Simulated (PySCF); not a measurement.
Choosing a molecule for a target property.

All species are isolated and taken at one optimised geometry, non-relativistic unless stated. Electronic properties by PySCF.

The conformers computed, where there is a choice (atom-mapped SMILES and torsion angles):
- `[SiH3:1][O:2][SiH2:3][O:4][SiH2:5][PH2:6]`: Si1–O2–Si3–O4 8°, O2–Si3–O4–Si5 -21°, Si3–O4–Si5–P6 -80°, H–P6–Si5–O4 -171°, H–P6–Si5–O4 -78°
- `[CH3:1][S:2][C@H:3]([CH3:4])[C:5]([CH3:6])=[O:7]`: C1–S2–C3–C4 55°, S2–C3–C5–C6 -85°
- `[CH2:1]=[CH:2][CH2:3][CH2:4][S@@:5]([CH3:6])=[O:7]`: C1–C2–C3–C4 -123°, C2–C3–C4–S5 -67°, C3–C4–S5–C6 -176°
- `[CH3:1][CH2:2][SiH2:3][C@@H:4]1[S:5][C@@H:6]1[F:7]`: C1–C2–Si3–C4 -177°, C2–Si3–C4–S5 21°
- `[CH3:1][O:2]/[CH:3]=[CH:4]\[C:5](=[O:6])[Cl:7]`: C1–O2–C3–C4 178°, C3–C4–C5–O6 179°
- `[CH3:1][SiH:2]([CH3:3])[n:4]1[cH:5][cH:6][n:7][n:8]1`: C1–Si2–N4–C5 -123°
- `[CH3:1][SiH2:2][CH2:3][C@@H:4]1[S:5][C@@H:6]1[F:7]`: C1–Si2–C3–C4 -57°, Si2–C3–C4–S5 164°
- `[H]/[N:8]=[CH:7]\[CH2:6][NH:5][CH2:4][SiH2:3][C:2]#[N:1]`: C2–Si3–C4–N5 -179°, Si3–C4–N5–C6 -176°, C4–N5–C6–C7 175°, N5–C6–C7–N8 -13°

Question: Wanted: HOMO energy between -6.8 eV and -6.2 eV (PBE0/def2-SVPD) and lowest triplet excitation (Tamm–Dancoff) above 4 eV (TDA PBE0/def2-SVPD), at GFN2-xTB geometries. Which candidate meets both?
A. `F[C@@H]1[C@H]([SiH2]CC)S1`
B. `C=CCC[S@@](C)=O`
C. `[SiH3]O[SiH2]O[SiH2]P`
D. `CO/C=C\C(=O)Cl`
E. `FC1=COCS1`
F. `CS[C@H](C)C(C)=O`

Answer: B. Computed values:
```
                  species  HOMO energy  lowest triplet excitation (Tamm–Dancoff)
           CO/C=C\C(=O)Cl     -7.66 eV                                   3.37 eV
    [SiH3]O[SiH2]O[SiH2]P     -7.50 eV                                   5.45 eV
F[C@@H]1[C@H]([SiH2]CC)S1     -6.87 eV                                   4.32 eV
          C=CCC[S@@](C)=O     -6.75 eV                                   4.46 eV
         CS[C@H](C)C(C)=O     -6.56 eV                                   3.66 eV
                FC1=COCS1     -5.88 eV                                   3.55 eV
```

Question: Wanted: smallest rotational constant between 0.6 GHz and 0.95 GHz (GFN2-xTB) and lowest singlet excitation below 6 eV (TDDFT PBE0/def2-SVPD), at GFN2-xTB geometries. Which candidate meets both?
A. `C[SiH2]C[C@@H]1S[C@@H]1F`
B. `C[SiH](C)n1ccnn1`
C. `FC1=COCS1`
D. `[H]/N=C\CNC[SiH2]C#N`
E. `CC[SiH2][C@@H]1S[C@@H]1F`
F. `CS[C@H](C)C(C)=O`
G. `[SiH3]O[SiH2]O[SiH2]P`

Answer: A. Computed values:
```csv
species,smallest rotational constant,lowest singlet excitation
[H]/N=C\CNC[SiH2]C#N,0.523 GHz,5.23 eV
[SiH3]O[SiH2]O[SiH2]P,0.667 GHz,6.17 eV
C[SiH2]C[C@@H]1S[C@@H]1F,0.873 GHz,5.02 eV
CC[SiH2][C@@H]1S[C@@H]1F,1.027 GHz,4.81 eV
C[SiH](C)n1ccnn1,1.097 GHz,5.54 eV
CS[C@H](C)C(C)=O,1.580 GHz,4.23 eV
FC1=COCS1,1.901 GHz,3.91 eV
```

Question: Wanted: dipole moment between 3 D and 4 D (PBE0/def2-SVPD) and static isotropic polarisability below 94 au (PBE0/def2-SVPD), at GFN2-xTB geometries. Which candidate meets both?
A. `[SiH3]O[SiH2]O[SiH2]P`
B. `CC[SiH2][C@@H]1S[C@@H]1F`
C. `C=CCC[S@@](C)=O`
D. `CO/C=C\C(=O)Cl`
E. `n1n([SiH](C)C)ccn1`
F. `C[SiH2]C[C@@H]1S[C@@H]1F`
G. `FC1=COCS1`

Answer: C. Computed values:
| species | dipole moment | static isotropic polarisability |
| --- | --- | --- |
| [SiH3]O[SiH2]O[SiH2]P | 0.70 D | 107.2 au |
| CC[SiH2][C@@H]1S[C@@H]1F | 1.15 D | 93.2 au |
| FC1=COCS1 | 1.53 D | 56.7 au |
| C[SiH2]C[C@@H]1S[C@@H]1F | 1.89 D | 95.2 au |
| C=CCC[S@@](C)=O | 3.67 D | 88.1 au |
| n1n([SiH](C)C)ccn1 | 4.14 D | 90.3 au |
| CO/C=C\C(=O)Cl | 6.29 D | 75.3 au |

Question: Wanted: electronic spatial extent ⟨r²⟩ about the centre of nuclear charge above 1500 bohr² (PBE0/def2-SVPD) and HOMO–LUMO gap above 6.7 eV (PBE0/def2-SVPD), at GFN2-xTB geometries. Which candidate meets both?
A. `CS[C@H](C)C(C)=O`
B. `CC[SiH2][C@@H]1S[C@@H]1F`
C. `FC1=COCS1`
D. `C=CCC[S@@](C)=O`
E. `[SiH2](O[SiH2]P)O[SiH3]`

Answer: E. Computed values:
```
                 species  electronic spatial extent ⟨r²⟩ about the centre of nuclear charge  HOMO–LUMO gap
               FC1=COCS1                                                          592 bohr²        5.50 eV
        CS[C@H](C)C(C)=O                                                          952 bohr²        5.82 eV
         C=CCC[S@@](C)=O                                                         1198 bohr²        6.82 eV
CC[SiH2][C@@H]1S[C@@H]1F                                                         1291 bohr²        6.52 eV
 [SiH2](O[SiH2]P)O[SiH3]                                                         1765 bohr²        7.27 eV
```

Timing: 9 timed runs behind this (TDDFT PBE0/def2-SVPD; inputs of 9 to 17 atoms) took 48 s to 2.4 min of wall time each (median 76 s), on one thread of various Arm Neoverse and Intel Xeon processors (where recorded). Some hosts were shared with other jobs, which can slow a run.
